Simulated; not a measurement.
Reactions of C₂H₆GeS (`S=C[CH2][GeH3]`).

Gas-phase electronic energies from the program, PBE0-D4/def2-TZVP geometries. CBS: MP2 limit from def2 TZ/QZ plus the TZ coupled-cluster correction, frozen cores. This one scheme is used for every species. Functionals use def2-TZVPP. B3LYP here is the variant with VWN-RPA as its local correlation; programs differ in this. For Ge outer-core shells are correlated without core-valence functions, which leaves a few kJ/mol of doubt a bond. Scalar relativity is left out up to krypton. Each species was taken in one conformer, which may not be the lowest.

```
                                                             reaction  MP2/CBS(def2) (kcal/mol)  B3LYP-D4 (kcal/mol)  ωB97X-V (kcal/mol)  PBE-D4 (kcal/mol)
                  `S=C[CH2][GeH3]` + `CCS` → `CCSC=S` + `[CH3][GeH3]`                      -5.3                 -5.8                -4.1               -7.7
`S=C[CH2][GeH3]` + `[SiH3][SiH2]Cl` → `Cl[SiH2][SiH2][GeH3]` + `CC=S`                      -6.0                 -7.8                -7.7               -9.1
          `S=C[CH2][GeH3]` + `C[SiH2]O` → `C[SiH2][O][GeH3]` + `CC=S`                      -9.1                -11.1               -11.7               -8.2
                    `S=C[CH2][GeH3]` + `CBS` → `CB[S][GeH3]` + `CC=S`                     -11.0                -11.5               -11.8              -11.3
                                `S=C[CH2][GeH3]` → `C[CH]1[S][GeH2]1`                     -15.8                 -9.5               -13.3              -13.2
                        `S=C[CH2][GeH3]` + H₂ → `[CH3][GeH3]` + `C=S`                      -4.6                 -6.4                -7.6               -4.5
  `S=C[CH2][GeH3]` + `C[SiH](O)Cl` → `C[SiH](Cl)OC=S` + `[CH3][GeH3]`                       6.1                  2.2                 2.4                2.1
                                  `S=C[CH2][GeH3]` → `C=[C](S)[GeH3]`                       3.5                  3.1                 2.6                3.5
                                  `S=C[CH2][GeH3]` → `C[C](=S)[GeH3]`                       2.0                  2.2                 2.0                2.1
          `S=C[CH2][GeH3]` + `N[SiH3]` → `[SiH3]N[CH2][GeH3]` + `C=S`                      21.6                 19.3                18.9               20.3
```

(1) Give the CCSD(T)/CBS values in the same order. (Estimate.)

Largest T1 diagnostic: 0.016, for `C=S`.

## Answers

(1) Computed: -4.1, -7.3, -10.1, -11.2, -13.2, -7.1, 5.1, 3.0, 1.8, 19.4 kcal/mol.

Wall-clock times of runs on species here (2 to 13 atoms): PBE-D4/def2-TZVPP single point (20 runs), 0.1 to 4.2 s each; PBE0-D4/def2-TZVPP single point (20 runs), 0.05 to 5.5 s each; B3LYP-D4/def2-TZVPP single point (20 runs), 0.1 to 8 s each; PBE0-D4/def2-TZVP relaxation (20 runs), 0.15 to 73 s each; PBE0-D4/def2-TZVP vibrational analysis (13 runs), 0.15 s to 2.5 min each; CCSD(T)/def2-TZVPP single point (20 runs), 0.1 s to 5.3 min each. They ran on 2 to 4 threads of various Arm Neoverse and Intel Xeon processors (where recorded). Some hosts were shared, and the program was a development build.
